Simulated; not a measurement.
Values are calculated unless marked as measured or tabulated.
Numerical settings for neutral francium, [Rn] 7s1. Level of theory: Dirac Kohn-Sham, PBE, spin-unpolarised, spherical densities, point nucleus (a radial shooting solver on a logarithmic mesh with Libxc functionals). The defaults (mesh step 0.008 in ln r, mesh end at 40 bohr or more with all orbitals vanishing there, Anderson mixing 0.5 over 9 steps, residual threshold near 1e-9 with the energy settled to 1e-9 hartree or 1e-11 of itself, here a cap of 89 iterations) give E = -24328.753 hartree and 7s1/2 at -2.172 eV in 15 iterations. Run on one thread of a shared host, so times are rough (Arm Neoverse N1): 0.27 s of CPU time, 0.28 s wall, 15 iterations on 2728 mesh points. Changes against that run (0 stands for a change within the tolerance of the run):

mesh step in ln r 0.012: iterations 15; converged yes; E (mhartree) 0; e(7s1/2) (meV) 0; CPU (s) 0.19
mesh step in ln r 0.12: iterations 4; converged no; E (mhartree) diverged; CPU (s) 0.02
mesh step in ln r 0.03: iterations 15; converged yes; E (mhartree) +0.0173; e(7s1/2) (meV) 0; CPU (s) 0.09
mesh end (bohr) 20: iterations 15; converged yes; E (mhartree) +0.00483; e(7s1/2) (meV) +0.72; CPU (s) 0.26
mesh end (bohr) 400: iterations 15; converged yes; E (mhartree) 0; e(7s1/2) (meV) 0; CPU (s) 0.27
residual threshold 1e-13: iterations 26; converged yes; E (mhartree) 0; e(7s1/2) (meV) 0; CPU (s) 0.38
residual threshold 0.01: iterations 9; converged yes; E (mhartree) 0; e(7s1/2) (meV) +0.356; CPU (s) 0.2
mixing 1: iterations 12; converged yes; E (mhartree) 0; e(7s1/2) (meV) 0; CPU (s) 0.23
linear mixing, mixing 0.5: iterations 30; converged yes; E (mhartree) 0; e(7s1/2) (meV) 0; CPU (s) 0.44
linear mixing, mixing 0.05: iterations 89; converged no; E (mhartree) +0.0353; e(7s1/2) (meV) -17.8; CPU (s) 1.3
mixing history 20: iterations 21; converged yes; E (mhartree) 0; e(7s1/2) (meV) 0; CPU (s) 0.34
iteration cap 5: iterations 5; converged no; E (mhartree) +0.228; e(7s1/2) (meV) +31; CPU (s) 0.11

No run marked as converged misses the energy by more than 1 mhartree. A mesh that ends early acts as a hard wall.
